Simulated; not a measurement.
mer-MoBr3(py)3 (C15H15Br3MoN3), relaxed as a quartet with UKS r2SCAN-D4/def2-SVP, starting from the GFN2-xTB geometry. Force threshold 0.03 eV/Å.

In the def2 sets Mo takes a core potential; there is no spin–orbit coupling. Single mean-field runs in def2-SVP are fitted with def2-universal-jkfit.

Start:

```xyz
37

Mo    0.357    0.969    0.298
Br    1.832   -0.213    2.073
Br   -1.186    1.983   -1.528
Br    1.197    3.261    0.992
N    -0.333   -0.920   -0.273
C    -1.648   -1.194   -0.394
C    -2.142   -2.424   -0.768
C    -1.260   -3.460   -1.049
C     0.098   -3.192   -0.930
C     0.512   -1.936   -0.546
H    -2.332   -0.377   -0.198
H    -3.208   -2.564   -0.844
H    -1.615   -4.434   -1.346
H     0.836   -3.953   -1.129
H     1.569   -1.730   -0.431
N    -1.224    1.074    1.702
C    -1.555    0.036    2.493
C    -2.581    0.075    3.413
C    -3.328    1.236    3.554
C    -2.997    2.313    2.744
C    -1.957    2.194    1.847
H    -0.959   -0.864    2.390
H    -2.783   -0.797    4.016
H    -4.134    1.299    4.268
H    -3.536    3.245    2.805
H    -1.696    3.034    1.214
N     1.908    0.788   -1.132
C     1.687    0.336   -2.381
C     2.675    0.218   -3.336
C     3.978    0.577   -3.017
C     4.219    1.040   -1.731
C     3.175    1.129   -0.835
H     0.666    0.069   -2.630
H     2.420   -0.145   -4.318
H     4.771    0.501   -3.743
H     5.208    1.336   -1.420
H     3.362    1.492    0.169
```

Question: Estimate the energy that the relaxation releases and the steps that it takes.

Answer: 6.9 kcal/mol, in 5 steps; 61 s on 2 threads of AMD EPYC 7R13 on a shared host and a share (18 GiB) of an NVIDIA H100 80GB HBM3. No frequencies were taken in this run, so the end may be a saddle point.

Question: Does the start keep its bonding and symmetry?

Answer: By distances, no bond broke or formed. The bond that changes most is Mo1–N5, from 2.09 to 2.22 Å (atoms count from 1). Point group C2 at the start, C2 at the end, both within 0.05 Å.

Question: Predict the relaxed structure.

Answer: 
```csv
atom,x (Å),y (Å),z (Å)
Mo1,0.3656,0.9995,0.3048
Br2,1.8568,-0.2213,2.0214
Br3,-1.2184,1.9683,-1.4877
Br4,1.2017,3.2892,1.0013
N5,-0.3656,-1.0049,-0.3048
C6,-1.6826,-1.2306,-0.5056
C7,-2.1796,-2.4766,-0.8774
C8,-1.2874,-3.5339,-1.0721
C9,0.0757,-3.2995,-0.8748
C10,0.4951,-2.0310,-0.4839
H11,-2.3386,-0.3649,-0.3811
H12,-3.2553,-2.6040,-1.0193
H13,-1.6477,-4.5222,-1.3718
H14,0.8165,-4.0906,-1.0115
H15,1.5466,-1.8121,-0.2794
N16,-1.2628,1.1032,1.7743
C17,-1.5431,0.0650,2.5902
C18,-2.5786,0.1049,3.5193
C19,-3.3518,1.2636,3.6217
C20,-3.0552,2.3410,2.7845
C21,-2.0084,2.2256,1.8739
H22,-0.8884,-0.8059,2.4954
H23,-2.7621,-0.7628,4.1569
H24,-4.1688,1.3278,4.3463
H25,-3.6244,3.2721,2.8294
H26,-1.7357,3.0387,1.1972
N27,1.9671,0.8247,-1.1871
C28,1.7143,0.4093,-2.4465
C29,2.7155,0.2820,-3.4049
C30,4.0295,0.6049,-3.0582
C31,4.2890,1.0435,-1.7583
C32,3.2374,1.1390,-0.8509
H33,0.6659,0.2016,-2.6783
H34,2.4565,-0.0568,-4.4105
H35,4.8371,0.5213,-3.7912
H36,5.2975,1.3149,-1.4384
H37,3.3870,1.4767,0.1772
```
Bond lengths: 12 × C–C 1.39 to 1.40 Å; 6 × C–N 1.35 Å; 3 × Br–Mo 2.54 to 2.58 Å; 3 × Mo–N 2.20 to 2.22 Å; 15 × C–H 1.09 Å.
